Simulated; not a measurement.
Kinetic energies: the exact non-interacting value of the Kohn-Sham orbitals and orbital-free approximations, as 100 (|E| - |E exact|)/|E exact|, negative where the magnitude is too small. Species: N [He] 2s2 2p3; Ac+ [Rn] 7s2; Ra+ [Rn] 7s1; Be [He] 2s2. All-electron calculation, non-relativistic Kohn-Sham, PBE, spin-polarised, spherical densities, point nucleus. Program: a radial shooting solver on a logarithmic mesh with Libxc functionals. Every spin shell is full or empty, so the densities are truly spherical. Functionals are evaluated on that one density, not self-consistently.

functional             N      Ac+      Ra+       Be
exact (hartree)  54.3823  23720.9  23093.1  14.5583
Thomas-Fermi       -9.18    -4.45    -4.46   -10.21
von Weizsacker    -19.01   -65.85   -65.72    -6.46
TF + vW           +71.81   +29.71   +29.82   +83.33
TF + vW/9          -0.18    -0.65    -0.65    +0.18
TF + vW/5          +7.02    +2.38    +2.40    +8.49
LC94               +0.11    +0.04    +0.04    +0.14
APBEK              +0.19    +0.06    +0.06    +0.14
revAPBEK           +0.83    +0.19    +0.19    +0.97
Perdew 92          -0.16    -0.64    -0.64    +0.20
Thakkar            +0.20    -0.79    -0.79    +0.38
Pearson            -3.19    -0.79    -0.79    -4.16
LKT               +44.93   +15.30   +15.36   +54.36
DePristo-Kress     -0.74    -0.19    -0.18    -1.34
Ernzerhof          +1.26    -0.45    -0.45    +2.29

Timing: 4 timed runs behind this took 0.08 to 0.32 s of wall time each, on one thread of Arm Neoverse V2. The hosts were shared, so the times are rough.
